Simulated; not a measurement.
The iron ion Fe14+, 12 electrons, occupied as [Ne] 3s2.

Method: non-relativistic Kohn-Sham, PBE, spin-polarised, spherical densities, point nucleus; computed with a radial shooting solver on a logarithmic mesh with Libxc functionals.

Energy parts (eV):
total: -31953.161
kinetic: 31940.644
electron-nucleus: -70171.209
Hartree: 7431.392
exchange-correlation: -1153.989

Orbitals (lengths in bohr, moments of r in powers of bohr):
orbital	occ.	eigenvalue (eV)	<r>
1s	2	-7381.398	0.05912
2s	2	-1232.541	0.2667
2p	6	-1125.903	0.2331
3s	2	-438.0779	0.6876

The highest occupied level is 3s at -438.08 eV. Virial ratio -V/T = 2.00039. The density falls to 0.001 e/bohr^3 at r = 1.55 bohr. Summed over all electrons, <r^2> = 1.648 bohr^2, which gives a Langevin (diamagnetic) susceptibility term of -1.31 x 10^-6 cm^3/mol. For comparison, the ionisation energy in NIST's Atomic Spectra Database is 456.2 eV (measured). In exact Kohn-Sham theory the highest level is minus the ionisation energy, but local and semilocal functionals leave it too shallow, through self-interaction and a potential that decays too fast; potentials with the right tail come closer. The electron density at the nucleus is 1.202e+04 e/bohr^3.

Cost: the run behind this took 0.11 s on one thread of Arm Neoverse N1. The host was shared, so the time is rough.
